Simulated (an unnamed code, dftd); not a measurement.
Reaction: H3BPO (SMILES [O]BP, doublet) → H3BPO (SMILES [PH]BO, doublet)
Each species at its own B3LYP-D3(BJ)/def2-TZVP minimum (unnamed code), one conformer.

Quantity: isomerisation energy (electronic), in kcal/mol. Radicals and triplets start from unrestricted determinants; spin-orbit coupling is neglected. Correlated methods leave the cores frozen. Rows without X2C or -DK are non-relativistic. CBS(X,Y): correlation extrapolated as X^-3, Hartree-Fock from the larger set. A bracket is a step between two methods taken in the basis named. Functionals run without relativity, which enters their misses. Double hybrids freeze cores in their MP2 part. '+ core + X2C': CCSD(T) terms for core correlation (cc-pwCVTZ, 1s frozen past Ne) and scalar relativity (cc-pVTZ-DK). The UHF reference of H3BOP ([O]BP, doublet) is spin-contaminated (<S^2> up to 0.05 over the pure value in the sets run).

Compared with CCSD(T)/CBS(cc-pV(T+d)Z,cc-pV(Q+d)Z) + [CCSDT(Q) - CCSD(T)]/cc-pV(D+d)Z + core + X2C (unnamed code): -14.6 kcal/mol.

Costs are rough ratios of core time, to one figure, on one kind of shared machine, summed over the single points of the molecules; atoms, geometries and frequencies are left out. The first row took roughly 20 core seconds; short runs hold start-up time.

```csv
level,program,cost relative to the first row
B2GP-PLYP-D3(BJ)/def2-TZVPD,unnamed code + dftd3,1
B2PLYP-D3(BJ)/def2-TZVPD,unnamed code + dftd3,1
B2PLYP-D4/def2-TZVPD,unnamed code + dftd4,1
B2PLYP/def2-TZVPD,unnamed code,1
CCSDT(Q)/cc-pV(D+d)Z,unnamed code,100
```

Task: Among the rows that cost no more than B2PLYP-D4/def2-TZVPD, which comes nearest?

Result: B2GP-PLYP-D3(BJ)/def2-TZVPD.
```
level                        difference (kcal/mol)
---------------------------  ---------------------
B2GP-PLYP-D3(BJ)/def2-TZVPD                   -0.7
B2PLYP-D3(BJ)/def2-TZVPD                       1.9
B2PLYP-D4/def2-TZVPD                           1.9
B2PLYP/def2-TZVPD                              1.9
CCSDT(Q)/cc-pV(D+d)Z                           2.7
```
